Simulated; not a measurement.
**One elementary step**

Start structure (CH6AlBr, closed shell), relaxed at PBE0-D4/def2-TZVP:

```
9
angstrom
Al -1.3668 -0.5811 -0.3831
Br -0.8753 -2.7763 -0.0599
H -1.2358 -0.0276 -1.8529
H -2.0637 0.1792 0.8085
H 0.8911 -0.4349 0.3154
C 1.1011 0.6424 0.2953
H 1.3699 0.9459 1.3055
H 0.2526 1.2481 -0.0339
H 1.9270 0.8041 -0.3950
```

The step: AlH₂Br ([AlH2][Br]) + CH₄ → CH₅Al ([CH3][AlH2]) + HBr (still joined by a long Al–Br bond); bonds formed: Al1–C6, Br2–H5; bonds broken: H5–C6; bonds weakened to dative contacts: Al1–Br2. Computed with an electronic-structure code (basis: def2-TZVPP and def2-QZVPP); correlated methods freeze the cores. Filled d shells of the heavier atoms are correlated. The def2 sets are not built for correlating such inner shells, so the correlated values are less sure here. Extrapolation: Hartree–Fock as exp(−7.88 √X), correlation as X^−2.97. Energies below are by CCSD(T) at an estimated basis limit (MP2 extrapolated from triple and quadruple zeta, plus CCSD(T) − MP2 in triple zeta).

What are the electronic barrier and the energy of the step, from the start structure to the end structure? (An estimate is asked for; the value comes from the calculation.)

Computed: Barrier 45.43 kcal/mol; step energy 38.45 kcal/mol (uphill); reverse barrier, their difference, 6.97 kcal/mol. Barrier and step energy count from the start structure, the reverse barrier from the end structure.

The saddle point: One imaginary mode of 383i cm⁻¹.
```csv
pair,start (Å),saddle (Å),end (Å)
Al1–C6,2.84,2.02,1.96
Br2–H5,2.96,1.53,1.42
Al1–Br2,2.27,2.69,2.82
H5–C6,1.10,1.77,3.05
```

Zero-point energy (harmonic, PBE0-D4): ZPE is 38.06 kcal/mol at the start and 34.79 kcal/mol at the saddle, so the barrier goes from 45.43 to 42.16 kcal/mol.

T1 diagnostic: at most 0.009. The start structure is not quite a true minimum (one mode of 66i cm⁻¹). The end structure is not quite a true minimum (one mode of 55i cm⁻¹).

Labels in which every atom is bracketed show which atoms are joined, not bond orders.

For scale, one of the runs: CCSD(T)/def2-TZVPP, 205 basis functions, launched by `dft run in.yaml --threads 4 --pin off --events-out ev --progress --plain --max-ram 9574MiB`. The run took 15 s on 4 CPU threads of an Intel Xeon 6975P-C (shared host), with 2.8 GiB of host memory at its peak.
